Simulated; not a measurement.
Polarisabilities and homonuclear dispersion coefficients (atomic units). Level of theory: scalar-relativistic Kohn-Sham, exchange-only LDA, spin-polarised, spherical densities, finite nucleus; open shells are filled with parallel spins first (spin-orbit coupling, left out, can overturn this in heavy ions); Fermi nuclear charge, rms radius of each element as measured or else 0.836 A^(1/3) + 0.57 fm (a radial shooting solver on a logarithmic mesh with Libxc functionals). Response by self-consistent Sternheimer equations with the Hartree and adiabatic exchange-only LDA kernel, the relativistic mass of each level held fixed and spin-orbit coupling left out. For heavy and open-shell atoms this level of theory can miss by tens of per cent. "Uncoupled" leaves out the induced potential. Quadrupole and octupole values are given only where no p, d or f shell is open.

[
 {"species": "In", "configuration": "[Kr] 4d10 5s2 5p1", "alpha1 (bohr^3)": "94.14", "alpha1, uncoupled": "128.9", "alpha2 (bohr^5)": "-", "alpha3 (bohr^7)": "-", "C6": "964.3", "C8": "-", "recommended alpha1": "65 +/- 4"},
 {"species": "Mg2+", "configuration": "[Ne]", "alpha1 (bohr^3)": "0.5229", "alpha1, uncoupled": "0.5946", "alpha2 (bohr^5)": "0.6266", "alpha3 (bohr^7)": "1.354", "C6": "0.6379", "C8": "3.891", "recommended alpha1": "-"},
 {"species": "Ba2+", "configuration": "[Xe]", "alpha1 (bohr^3)": "10.96", "alpha1, uncoupled": "18.70", "alpha2 (bohr^5)": "49.41", "alpha3 (bohr^7)": "427.4", "C6": "81.16", "C8": "1958", "recommended alpha1": "-"},
 {"species": "Sr2+", "configuration": "[Kr]", "alpha1 (bohr^3)": "6.057", "alpha1, uncoupled": "9.624", "alpha2 (bohr^5)": "18.79", "alpha3 (bohr^7)": "123.0", "C6": "30.36", "C8": "525.0", "recommended alpha1": "-"},
 {"species": "Ru+", "configuration": "[Kr] 4d7", "alpha1 (bohr^3)": "17.98", "alpha1, uncoupled": "28.20", "alpha2 (bohr^5)": "-", "alpha3 (bohr^7)": "-", "C6": "115.8", "C8": "-", "recommended alpha1": "-"},
 {"species": "Th+", "configuration": "[Rn] 6d1 7s2", "alpha1 (bohr^3)": "85.97", "alpha1, uncoupled": "144.6", "alpha2 (bohr^5)": "-", "alpha3 (bohr^7)": "-", "C6": "1233", "C8": "-", "recommended alpha1": "-"}
]

Recommended values: Schwerdtfeger and Nagle, table of static dipole polarisabilities (2023 update), measured or computed.

Cost: 6 timed runs behind this needed 0.24 to 2 s of wall time each (median 1.1 s), on one thread (processor not recorded).
